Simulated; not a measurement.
The same group exchange along the group B, Al, Ga, In.

Calculated with an electronic-structure code (gas phase, PBE0-D4/def2-TZVP geometries, no zero-point term in ΔE). CCSD(T)/CBS is the MP2 limit (def2-TZVPP, def2-QZVPP) plus CCSD(T) − MP2 in def2-TZVPP, frozen cores. This one scheme is used for every species. Functionals use def2-TZVPP. Elements past krypton have def2 core potentials. For Ga, In, Se outer-core shells are correlated without core-valence functions, which leaves a few kJ/mol of doubt a bond. Scalar relativity is left out up to krypton. One conformer a species, not always the lowest.

| reaction | HF/CBS(def2) (kcal/mol) | CCSD/CBS(def2) (kcal/mol) | PBE-D4 (kcal/mol) | CCSD(T)/CBS(def2) (kcal/mol) |
| --- | --- | --- | --- | --- |
| `FB[SeH]` + `OCO` → `OC(O)[SeH]` + `BF` | 31.6 | 31.3 | 29.8 | 30.7 |
| `[F][AlH][SeH]` + `OCO` → `OC(O)[SeH]` + `[F][AlH2]` | 46.2 | 44.1 | 39.9 | 43.2 |
| `[F][GaH][SeH]` + `OCO` → `OC(O)[SeH]` + `[F][GaH2]` | 42.8 | 40.4 | 36.2 | 39.5 |
| `[F][InH][SeH]` + `OCO` → `OC(O)[SeH]` + `[F][InH2]` | 44.4 | 41.8 | 36.8 | 40.9 |

Largest T1 diagnostic: 0.016, for `[F][InH2]`.

Wall-clock times of runs on species here: PBE0-D4/def2-TZVP vibrational analysis (9 runs), 2.1 s to 2.7 min each. They ran on 2 to 4 threads of various AMD EPYC, Arm Neoverse and Intel Xeon processors (where recorded). Some shared hosts; development build.
